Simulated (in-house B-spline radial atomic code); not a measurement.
Ionisation energies along the 16-electron series, configuration 1s2 2s2 2p6 3s2 3p1/2(2) 3p3/2(2), as differences of self-consistent energies. Dirac energy differences include first-order Breit, QED and recoil terms. NIST's values go from ground level to ground level; the uncertainty of those that are theory runs from under 0.1 % in few-electron ions to several per cent in heavy many-electron ones. Computed with a radial B-spline atomic code at the basis-set limit: Dirac-Hartree-Fock, jj configuration that fills j = l - 1/2 first, finite nuclei.

A number in brackets counts the electrons of a j subshell.

```tsv
ion	configuration after	ionisation energy (eV)	IE/(q+1)² (eV)	-ε less Coulomb ΔSCF (eV)	Breit and QED recoil part (eV)	tabulated value (eV)	tabulated kind	computed minus tabulated (eV)
Tl65+	[Ne] 3s2 3p1/2(2) 3p3/2(1)	7424.3	1.7044	0.7872	-8.6108	7430	tabulated theory	-6
Pb66+	[Ne] 3s2 3p1/2(2) 3p3/2(1)	7644.8	1.703	0.78848	-8.9916	7650	tabulated theory	-5
Bi67+	[Ne] 3s2 3p1/2(2) 3p3/2(1)	?	?	?	?	?	tabulated theory	?
Po68+	[Ne] 3s2 3p1/2(2) 3p3/2(1)	8096.1	1.7005	0.79105	-9.7878	8100	tabulated theory	-4
At69+	[Ne] 3s2 3p1/2(2) 3p3/2(1)	8326.9	1.6994	0.79234	-10.203	8330	tabulated theory	-3
Rn70+	[Ne] 3s2 3p1/2(2) 3p3/2(1)	8561.2	1.6983	0.79363	-10.63	8570	tabulated theory	-9
Fr71+	[Ne] 3s2 3p1/2(2) 3p3/2(1)	?	?	?	?	?	tabulated theory	?
Ra72+	[Ne] 3s2 3p1/2(2) 3p3/2(1)	9040.1	1.6964	0.79622	-11.522	9040	tabulated theory	0
Ac73+	[Ne] 3s2 3p1/2(2) 3p3/2(1)	9284.8	1.6955	0.79751	-11.986	9290	tabulated theory	-5
```

Fill in the row of Bi67+.

ionisation energy (eV): 7868.8; IE/(q+1)² (eV): 1.7017; -ε less Coulomb ΔSCF (eV): 0.78976; Breit and QED recoil part (eV): -9.3839; tabulated value (eV): 7870; computed minus tabulated (eV): -1.

Fill in the row of Fr71+.

ionisation energy (eV): 8798.9; IE/(q+1)² (eV): 1.6973; -ε less Coulomb ΔSCF (eV): 0.79492; Breit and QED recoil part (eV): -11.07; tabulated value (eV): 8800; computed minus tabulated (eV): -1.

Time and hardware: 18 timed runs behind this needed 0.15 to 0.24 s of wall time each (median 0.23 s), on one thread (processor not recorded).
